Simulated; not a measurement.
Species: Pa4+. Configuration: [Rn] 5f1.

Calculated with a radial shooting solver on a logarithmic mesh with Libxc functionals: scalar-relativistic Kohn-Sham, B86b exchange with PBE correlation, spin-unpolarised, spherical densities, finite nucleus; Fermi nuclear charge, rms radius 5.6995 fm.

Energy parts (hartree):
part                       energy
total                 -27189.8168
kinetic                31795.4526
electron-nucleus      -68544.2589
Hartree                10021.9611
exchange-correlation    -462.9716

Orbitals (lengths in bohr, moments of r in powers of bohr):
orbital,occ.,eigenvalue (hartree),<r^2>
1s,2,-4150.282,0.0002701
2s,2,-773.9902,0.004041
2p,6,-646.0785,0.003591
3s,2,-195.7366,0.02587
3p,6,-160.1036,0.02762
3d,10,-128.5552,0.02299
4s,2,-50.55311,0.1198
4p,6,-38.89999,0.1395
4d,10,-26.95707,0.1526
4f,14,-14.23507,0.1538
5s,2,-12.21538,0.5193
5p,6,-8.63511,0.6595
5d,10,-4.80731,0.9240
6s,2,-2.98816,2.433
6p,6,-2.08330,3.479
5f,1,-1.39633,2.281

The highest occupied level is 5f at -37.996 eV. Summed over all electrons, <r^2> = 47.49 bohr^2, which gives a Langevin (diamagnetic) susceptibility term of -37.6 x 10^-6 cm^3/mol. The electron density at the nucleus is 6.3e+06 e/bohr^3 (large components only). The density falls to 0.001 e/bohr^3 at r = 3.46 bohr. For comparison, the ionisation energy in NIST's Atomic Spectra Database is 44.3 eV (theoretical). In exact Kohn-Sham theory the highest level is minus the ionisation energy, but local and semilocal functionals leave it too shallow, through self-interaction and a potential that decays too fast; potentials with the right tail come closer.

Beside tabulated values, note that spin-unpolarised runs miss the spin-polarisation part of the exchange energy of open shells, and scalar-relativistic runs lack spin-orbit coupling.

Run time: the run behind this took 0.18 s of wall time on one thread (processor not recorded).
